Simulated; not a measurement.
Results of a calculation; reference values are marked as such.
All-electron atom: Sn+ in [Kr] 4d10 5s2 5p0.5 4f0.5 (fractional occupations, a model configuration). Level of theory: scalar-relativistic Kohn-Sham, PBE, spin-unpolarised, spherical densities, point nucleus (a radial shooting solver on a logarithmic mesh with Libxc functionals).

Normalised radial functions P(r) = r R(r), r in bohr:

r             3d       5p
0.002285  0.0001   0.0012
0.002703  0.0001   0.0016
0.003173  0.0001   0.0022
0.003753  0.0002   0.0029
0.004404  0.0004   0.0039
0.00521   0.0006   0.0052
0.006114  0.0009   0.0069
0.007232  0.0014   0.0092
0.008555  0.0023   0.0122
0.01004   0.0035   0.0159
0.01188   0.0056   0.0209
0.01394   0.0086   0.0270
0.01649   0.0136   0.0349
0.0195    0.0212   0.0446
0.02289   0.0322   0.0555
0.02707   0.0495   0.0688
0.03177   0.0738   0.0828
0.03758   0.1109   0.0980
0.04446   0.1641   0.1122
0.05217   0.2348   0.1229
0.06172   0.3354   0.1280
0.07242   0.4611   0.1239
0.08567   0.6278   0.1067
0.1005    0.8191   0.0756
0.1189    1.0476   0.0269
0.1407    1.2889  -0.0348
0.1651    1.5079  -0.0979
0.1953    1.6948  -0.1558
0.2292    1.7998  -0.1880
0.2711    1.8044  -0.1824
0.3207    1.6872  -0.1277
0.3764    1.4718  -0.0329
0.4452    1.1699   0.0929
0.5225    0.8575   0.2087
0.618     0.5554   0.2896
0.7253    0.3266   0.2991
0.8579    0.1624   0.2244
1.015     0.0685   0.0728
1.191     0.0253  -0.1160
1.409     0.0072  -0.3235
1.653     0.0017  -0.4958
1.956     0.0003  -0.6215
2.314     0.0000  -0.6725
2.715     0.0000  -0.6477
3.212     0.0000  -0.5571
3.769     0.0000  -0.4340
4.458     0.0000  -0.2965
5.274     0.0000  -0.1765
6.189     0.0000  -0.0928
7.321     0.0000  -0.0407
8.592     0.0000  -0.0155
10.16     0.0000  -0.0045
11.93     0.0000  -0.0011
14.11     0.0000  -0.0002
16.69     0.0000  0.0000
19.59     0.0000  0.0000
23.17     0.0000  0.0000
27.19     0.0000  0.0000
32.16     0.0000  0.0000

3d: eigenvalue -484.52 eV, 0 radial nodes, <r> = 0.315 bohr, 90 % of the charge inside 0.496 bohr. 5p: eigenvalue -12.444 eV, 3 radial nodes at r = 0.128, 0.394, 1.08 bohr, <r> = 2.79 bohr, 90 % of the charge inside 4.15 bohr.

The run behind this took 0.2 s of wall time on one thread (processor not recorded).
